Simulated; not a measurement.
Trend from Rf4+ to Hs4+: ionisation energy by Delta-SCF between NIST ground configurations, and size. Calculated with a radial shooting solver on a logarithmic mesh with Libxc functionals: non-relativistic Kohn-Sham, PBE, spin-polarised, spherical densities, point nucleus; open shells are filled with parallel spins first (spin-orbit coupling, left out, can overturn this in heavy ions).

[
 {"species": "Rf4+", "configuration": "[Rn] 5f14", "IE (eV)": "77.091", "NIST (eV)": "64", "kind": "theory", "r at 0.001 e/bohr^3 (bohr)": "3.14"},
 {"species": "Db4+", "configuration": "[Rn] 5f14 6d1", "IE (eV)": "45.800", "NIST (eV)": "43", "kind": "theory", "r at 0.001 e/bohr^3 (bohr)": "3.28"},
 {"species": "Sg4+", "configuration": "[Rn] 5f14 6d2", "IE (eV)": "48.418", "NIST (eV)": "47.2", "kind": "semi-emp.", "r at 0.001 e/bohr^3 (bohr)": "3.35"},
 {"species": "Bh4+", "configuration": "[Rn] 5f14 6d3", "IE (eV)": "50.952", "NIST (eV)": "49.0", "kind": "semi-emp.", "r at 0.001 e/bohr^3 (bohr)": "3.37"},
 {"species": "Hs4+", "configuration": "[Rn] 5f14 6d4", "IE (eV)": "53.417", "NIST (eV)": "51.2", "kind": "semi-emp.", "r at 0.001 e/bohr^3 (bohr)": "3.36"}
]

Reference values: NIST Atomic Spectra Database (exp. = measured, semi-emp. = semi-empirical, theory = theoretical value adopted there). Relativity is left out here, which matters for elements this heavy. Open shells are spherical and high-spin; term and fine-structure splittings are not resolved.

Timing: 10 timed runs behind this took 0.25 to 0.31 s of wall time each (median 0.27 s), on one thread (processor not recorded).
